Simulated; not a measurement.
The numbers below are computed, except where a source is named.
The ruthenium ion Ru4+, 40 electrons, occupied as [Ar] 3d10 4s2 4p5.75 4d4 5p0.25 (fractional occupations, a model configuration). Level of theory: scalar-relativistic Kohn-Sham, Wu-Cohen GGA, spin-polarised, spherical densities, point nucleus; open shells are filled with parallel spins first (spin-orbit coupling, left out, can overturn this in heavy ions) (a radial shooting solver on a logarithmic mesh with Libxc functionals).

Radial electron density D(r) = 4 pi r^2 rho(r):

| r (bohr) | D(r) (e/bohr) | spin D(r) |
|---|---|---|
| 0.002666 | 5.426 | -0.000196 |
| 0.003528 | 8.546 | -0.000303 |
| 0.004705 | 13.29 | -0.000457 |
| 0.006225 | 19.76 | -0.000642 |
| 0.008237 | 28.14 | -0.000817 |
| 0.0109 | 37.90 | -0.000845 |
| 0.01454 | 47.71 | -0.000389 |
| 0.01923 | 54.38 | 0.00116 |
| 0.02545 | 55.71 | 0.00488 |
| 0.03394 | 51.69 | 0.0125 |
| 0.04491 | 47.74 | 0.0258 |
| 0.05942 | 51.21 | 0.0486 |
| 0.07925 | 63.00 | 0.0941 |
| 0.1049 | 69.83 | 0.194 |
| 0.1387 | 60.55 | 0.404 |
| 0.1836 | 46.40 | 0.729 |
| 0.2448 | 47.95 | 0.957 |
| 0.324 | 54.39 | 0.687 |
| 0.4286 | 41.36 | 0.0815 |
| 0.5717 | 19.80 | 0.267 |
| 0.7564 | 13.26 | 1.92 |
| 1.001 | 13.36 | 3.62 |
| 1.335 | 8.565 | 3.42 |
| 1.766 | 3.191 | 1.87 |
| 2.337 | 0.7936 | 0.644 |
| 3.092 | 0.1688 | 0.163 |
| 4.124 | 0.02763 | 0.0276 |
| 5.457 | 0.002090 | 0.00209 |

D(r) has 4 maxima, at r = 0.0235, 0.104, 0.319, 0.917 bohr, and minima at 0.0467, 0.205, 0.763 bohr, inside which lie 2.02, 11.08, 29.27 electrons.

Cost: the run behind this took 0.22 s (wall time) on one thread (processor not recorded).
